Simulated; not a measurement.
Computed with an electronic-structure code on PBE0-D4/def2-TZVP structures; ΔE is electronic, products minus reactants. CCSD(T)/CBS adds triple-zeta CCSD(T) − MP2 to the extrapolated MP2 energy (def2 sets, frozen cores). DFT in def2-TZVPP. B3LYP here is the variant with VWN-RPA as its local correlation; programs differ in this. Each species was taken in one conformer, which may not be the lowest.

`BC(F)BC` + `O[SiH2]CCl` → `CB[SiH2]O` + `BC(F)CCl`  (redistribution)

```json
{"level": "ωB97M-V", "ΔE (kcal/mol)": "21.2", "difference from CCSD(T)/CBS": "1.5"}
{"level": "PBE", "ΔE (kcal/mol)": "19.0", "difference from CCSD(T)/CBS": "-0.7"}
{"level": "r2SCAN", "ΔE (kcal/mol)": "20.5", "difference from CCSD(T)/CBS": "0.8"}
{"level": "PBE0", "ΔE (kcal/mol)": "19.0", "difference from CCSD(T)/CBS": "-0.7"}
{"level": "B3LYP", "ΔE (kcal/mol)": "19.4", "difference from CCSD(T)/CBS": "-0.3"}
{"level": "HF/def2-QZVPP", "ΔE (kcal/mol)": "18.3", "difference from CCSD(T)/CBS": "-1.4"}
{"level": "MP2/def2-QZVPP", "ΔE (kcal/mol)": "21.1", "difference from CCSD(T)/CBS": "1.4"}
{"level": "HF/CBS(def2)", "ΔE (kcal/mol)": "18.3", "difference from CCSD(T)/CBS": "-1.4"}
{"level": "MP2/CBS(def2)", "ΔE (kcal/mol)": "21.3", "difference from CCSD(T)/CBS": "1.6"}
{"level": "CCSD/CBS(def2)", "ΔE (kcal/mol)": "19.4", "difference from CCSD(T)/CBS": "-0.3"}
{"level": "CCSD(T)/CBS", "ΔE (kcal/mol)": "19.7", "difference from CCSD(T)/CBS": "0"}
```

Largest T1 diagnostic among the species: 0.012.

In def2-TZVPP, CCSD(T) changes the Hartree–Fock value by +1.0 kcal/mol (the triples alone add +0.3 kcal/mol) and MP2 changes it by +2.6 kcal/mol.

CCSD(T)/CBS has its own doubt, a few kJ/mol and more with outer-core shells, so smaller differences from it don't rank the levels.

Wall times of runs on species here (9 to 12 atoms): PBE0-D4/def2-TZVPP single point (4 runs), 2.8 to 4 s each; B97M-V/def2-TZVPP single point (3 runs), 3 to 13 s each; wB97M-V/def2-TZVPP single point (4 runs), 10 to 15 s each; PBE0-D4/def2-TZVP relaxation (4 runs), 34 to 37 s each; PBE0-D4/def2-TZVP vibrational analysis (3 runs), 64 s to 2.7 min each; CCSD(T)/def2-TZVPP single point (4 runs), 1.7 to 6.2 min each. They ran on 2 to 4 threads of Arm Neoverse V1 or Arm Neoverse V2 (where recorded). Some hosts were shared with other jobs. The program was a development build.
